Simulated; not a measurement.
Program: an electronic-structure code.

Input:

```yaml
crystal:
  periodic: [false, false, false]
  atoms:
    - { symbol: Ga, position_ang: [0.02626, -0.011028, -0.014285] }
    - { symbol: "N", position_ang: [-0.011763, 0.141618, 1.833159] }
    - { symbol: H, position_ang: [-0.858549, 0.254468, 2.398171] }
    - { symbol: H, position_ang: [0.871064, 0.270708, 2.322595] }
    - { symbol: H, position_ang: [1.443737, -0.071911, -0.60094] }
    - { symbol: C, position_ang: [-1.734823, 0.012171, -0.978092] }
    - { symbol: H, position_ang: [-1.685183, -0.514056, -1.937382] }
    - { symbol: H, position_ang: [-2.551241, -0.431476, -0.376083] }
    - { symbol: H, position_ang: [-2.009064, 1.054557, -1.147259] }
basis:
  gaussian: { orbitals: def2-SVP }
hamiltonian:
  xc: pbe
md:
  timestep: 2.5
  n_steps: 25
  ensemble: npt_langevin
  temperature: 700.0
  initial_velocities: maxwell_boltzmann
  seed: 800304
  pressure: 1.0
```

Run as:

```bash
$ dft run input.yaml --threads 1 --pin off --max-ram 2048MiB --backend cpu --events-out ev --progress --plain --runs-dir out
```

Question: What does the program answer?

Answer: The program refused the input.

```
Error: invalid value for `basis.gaussian`: such a run doesn't read md.pressure; remove what it names
```

Timing: the PBE/def2-SVP dynamics run behind this (9 atoms in its input) lasted 0.03 s of wall time on one thread of Arm Neoverse V2. The host was shared, so the time is rough. The program was a development build.
